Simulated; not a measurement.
Results of a calculation; reference values are marked as such.
All-electron atom: U4+ in [Rn] 5f2. Code: a radial shooting solver on a logarithmic mesh with Libxc functionals. Model: scalar-relativistic Kohn-Sham, exchange-only r2SCAN, spin-polarised, spherical densities, finite nucleus; open shells are filled with parallel spins first (spin-orbit coupling, left out, can overturn this in heavy ions); meta-GGA in the generalised Kohn-Sham scheme; Fermi nuclear charge, rms radius 5.8571 fm.

X-ray form factor f0, the Fourier transform of the density (f0(0) = 88):

| sin(theta)/lambda (1/angstrom) | f0 (electrons) |
|---|---|
| 0.05 | 87.137 |
| 0.1 | 84.714 |
| 0.15 | 81.155 |
| 0.2 | 76.991 |
| 0.25 | 72.691 |
| 0.3 | 68.572 |
| 0.4 | 61.352 |
| 0.5 | 55.387 |
| 0.6 | 50.273 |
| 0.8 | 41.833 |
| 1 | 35.372 |
| 1.25 | 29.182 |
| 1.5 | 24.276 |
| 2 | 17.600 |

Cost: the calculation behind this took 0.36 s of wall time on one thread (processor not recorded).
